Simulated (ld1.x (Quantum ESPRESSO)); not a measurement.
# Logarithmic derivatives: Li (Z = 3), TM

- Element: Li
- Generator: ld1.x (Quantum ESPRESSO) 7.5
- Type: norm-conserving Troullier–Martins (Kleinman–Bylander form)
- Functional: PBE
- Relativity: non-relativistic
- Frozen core: none
- Valence charge: 3
- Reference configuration: 1s2 2s1 2p0
- Partial waves: 1s (bound): rc 0.45 bohr; 3d channel at -0.1 Ry: rc 4.60 bohr; 2p (bound, empty): rc 4.20 bohr
- Local potential: the p channel
- Core correction: none

Occupied shells without a wave of their own: 2s. They enter only through the test configuration that unscreens the potential.

The phase is arctan(r·u′/u) with u = r·R(r), unwrapped; energies in Ry, scanned from -6 to 5 Ry. A pole is an energy at which the radial function vanishes at the test radius. The pseudo phase is shifted by a multiple of π to meet the all-electron one at the reference energy, and phase errors are pseudo minus all-electron; the curves can meet again beyond the range given. Levels narrower than the energy grid can be missing from the lists of poles.

```json
{"channel": "s", "radius (bohr)": "4.99", "reference energy (Ry)": "-3.81", "poles, all-electron": "-0.02, 1.53, 4.02", "poles, pseudo": "-0.05, 1.58, 4.24", "unbroken range about the reference energy with phases within 0.05 rad": "below -0.4", "phase error 1 Ry above the reference energy (rad)": "+0.000"}
{"channel": "p", "radius (bohr)": "4.99", "reference energy (Ry)": "-0.08", "poles, all-electron": "0.16, 1.47, 3.63", "poles, pseudo": "0.17, 1.65, 4.04", "unbroken range about the reference energy with phases within 0.05 rad": "below 0.5", "phase error 1 Ry above the reference energy (rad)": "+0.216"}
{"channel": "d", "radius (bohr)": "4.99", "reference energy (Ry)": "-0.10", "poles, all-electron": "0.85, 2.69", "poles, pseudo": "0.83, 2.35", "unbroken range about the reference energy with phases within 0.05 rad": "below 1.2", "phase error 1 Ry above the reference energy (rad)": "-0.016"}
```

Phases in the d channel:

| E (Ry) | all-electron | pseudo |
| --- | --- | --- |
| -6.00 | 1.489 | 1.489 |
| -5.48 | 1.486 | 1.486 |
| -4.96 | 1.481 | 1.481 |
| -4.44 | 1.476 | 1.476 |
| -3.92 | 1.470 | 1.470 |
| -3.40 | 1.463 | 1.463 |
| -2.88 | 1.454 | 1.454 |
| -2.36 | 1.442 | 1.442 |
| -1.84 | 1.425 | 1.425 |
| -1.32 | 1.401 | 1.401 |
| -0.80 | 1.357 | 1.357 |
| -0.28 | 1.246 | 1.246 |
| 0.24 | 0.189 | 0.182 |
| 0.76 | -1.520 | -1.532 |
| 1.28 | -1.777 | -1.872 |
| 1.80 | -4.106 | -4.489 |
| 2.32 | -4.634 | -4.706 |
| 2.84 | -4.738 | -4.814 |
| 3.36 | -4.850 | -5.151 |
| 3.88 | -6.055 | -7.557 |
| 4.40 | -7.710 | -7.766 |
| 4.92 | -7.814 | -7.829 |

Cost: the run behind this took 0.69 s of wall time on one thread (processor not recorded).
